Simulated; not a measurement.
Initial-state core-level shifts of the einsteinium ion Es+ when its valence configuration changes from [Rn] 5f11 7s1. All-electron calculation, Dirac Kohn-Sham, PBEsol, spin-unpolarised, spherical densities, finite nucleus; open shells fill j = l - 1/2 first; Fermi nuclear charge, rms radius 5.85 fm (estimated from 0.836 A^(1/3) + 0.57 fm). Program: a radial shooting solver on a logarithmic mesh with Libxc functionals. Shifts are changes of the shell-averaged eigenvalues in eV (positive: less bound); the change of the density at the nucleus, which sets a Mossbauer isomer shift, is in e/bohr^3, on a base of 1.119e+07.

valence                3s       3p       5d      6p  density at nucleus
5f11 6d1           +1.099   +1.099   +1.151  +1.149                -304
5f11 7p1           -1.140   -1.140   -1.156  -1.164                -275
5f10 7s2           -6.885   -6.884   -6.567  -4.254                +570
5f10 7s1 7p1       -7.989   -7.988   -7.678  -5.337                +265
5f10 6d1 7s1       -5.379   -5.379   -5.020  -2.794                +190
5f11.5 7s0.5       +3.032   +3.032   +2.946  +2.001                -230
5f9 6d1 7s2       -12.815  -12.812  -11.942  -7.018                +821
5f10.5 7s1 7p0.5   -3.888   -3.887   -3.760  -2.663                +123
5f10 7p2           -9.053   -9.052   -8.749  -6.376                 -55

Cost: 10 timed runs behind this needed 0.22 to 0.25 s of wall time each (median 0.23 s), on one thread (processor not recorded).
